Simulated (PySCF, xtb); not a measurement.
methylselanylethene (C3H6Se), SMILES C[Se]C=C. Other conformers were not sampled.

Harmonic wavenumbers (cm⁻¹) from GFN2-xTB (xtb) at its own minimum, in rising order: 63, 134, 171, 327, 525, 567, 572, 851, 873, 879, 976, 991, 1217, 1283, 1380, 1433, 1437, 1634, 3002, 3012, 3033, 3040, 3095, 3123.

Q: What does PySCF with PBE-D3(BJ)/def2-SVP give at its own minimum? (The exact figures need the calculation; the answer reports its results.)

A: 49, 122, 175, 344, 545, 588, 601, 843, 874, 883, 943, 979, 1217, 1249, 1344, 1386, 1399, 1604, 2987, 3073, 3092, 3101, 3108, 3172. Paired by order, the mean absolute difference is 26 cm⁻¹ and the zero-point energies are 48.1 and 48.1 kcal/mol.
